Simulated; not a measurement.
Values are calculated unless marked as measured or tabulated.
Th, 90 electrons, occupied as [Rn] 6d2 7s2 (the NIST ground configuration). Level of theory: scalar-relativistic Kohn-Sham, r2SCAN, spin-polarised, spherical densities, finite nucleus; open shells are filled with parallel spins first (spin-orbit coupling, left out, can overturn this in heavy ions); meta-GGA in the generalised Kohn-Sham scheme; Fermi nuclear charge, rms radius 5.7848 fm; hard spherical wall at 3.5 bohr (a radial shooting solver on a logarithmic mesh with Libxc functionals).

Unscreened Slater integrals over Kohn-Sham orbitals (eV). They are taken over the spin-up orbitals. Empty in this configuration: 7p.

integral,value
"F0(7s,7s)",11.106
"F0(7s,6d)",11.277
"G2(7s,6d)",3.4055
"F0(7s,6p)",11.906
"G1(7s,6p)",1.9757
"F0(7s,6s)",12.538
"G0(7s,6s)",1.2076
"F0(7s,7p)",11.198
"G1(7s,7p)",6.5586
"F0(6d,6d)",11.662
"F2(6d,6d)",6.8114
"F4(6d,6d)",4.8719
"F0(6d,6p)",12.333
"F2(6d,6p)",6.7872
"G1(6d,6p)",7.7202
"G3(6d,6p)",5.1150
"F0(6d,6s)",12.895
"G2(6d,6s)",4.4699
"F0(6d,7p)",11.358
"F2(6d,7p)",5.7042
"G1(6d,7p)",2.0359
"G3(6d,7p)",2.1596
"F0(6p,6p)",13.348
"F2(6p,6p)",7.5449
"F0(6p,6s)",14.235
"G1(6p,6s)",9.2138
"F0(6p,7p)",12.090
"F2(6p,7p)",5.8021
"G0(6p,7p)",1.2293
"G2(6p,7p)",2.0122
"F0(6s,6s)",15.511
"F0(6s,7p)",12.824
"G1(6s,7p)",2.6201
"F0(7p,7p)",11.341
"F2(7p,7p)",5.6466

Derived for the open shells (J is the average intra-shell exchange parameter used in DFT+U). 6d: Racah B = F2/49 - 5 F4/441 = 0.08377 eV, C = 35 F4/441 = 0.3867 eV, C/B = 4.62, F4/F2 = 0.715, J = (F2 + F4)/14 = 0.8345 eV.

Cost: the run behind this took 0.45 s of wall time on one thread (processor not recorded).
